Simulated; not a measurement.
Results of a calculation; reference values are marked as such.
Kinetic energies: the exact non-interacting value of the Kohn-Sham orbitals and orbital-free approximations, as 100 (|E| - |E exact|)/|E exact|, negative where the magnitude is too small. Species: Db12+ [Rn] 5f7; Pb4+ [Xe] 4f14 5d10; Rf2+ [Rn] 5f14 7s2; B2+ [He] 2s1. Code: a radial shooting solver on a logarithmic mesh with Libxc functionals. Model: non-relativistic Kohn-Sham, exchange-only PBE, spin-polarised, spherical densities, point nucleus. Every spin shell is full or empty, so the densities are truly spherical. Functionals are evaluated on that one density, not self-consistently.

functional,Db12+,Pb4+,Rf2+,B2+
exact (hartree),35076.5,19519.6,34334.1,23.3339
Thomas-Fermi,-4.23,-4.58,-4.23,-10.00
von Weizsacker,-67.64,-64.88,-67.60,-4.97
TF + vW,+28.13,+30.54,+28.17,+85.04
TF + vW/9,-0.63,-0.67,-0.63,+0.56
TF + vW/5,+2.24,+2.45,+2.25,+9.01
LC94,+0.04,+0.03,+0.04,+0.37
APBEK,+0.05,+0.05,+0.06,+0.33
revAPBEK,+0.17,+0.18,+0.18,+1.16
Perdew 92,-0.63,-0.67,-0.62,+0.58
Thakkar,-0.85,-0.78,-0.84,+0.60
Pearson,-0.76,-0.83,-0.76,-3.96
LKT,+14.41,+15.77,+14.43,+56.18
PG1,+11.20,+12.30,+11.22,+48.81
DePristo-Kress,-0.20,-0.19,-0.19,-0.14
Ernzerhof,-0.45,-0.47,-0.45,+3.34

Timing: 4 timed runs behind this took 0.08 to 0.36 s of wall time each, on one thread (processor not recorded).
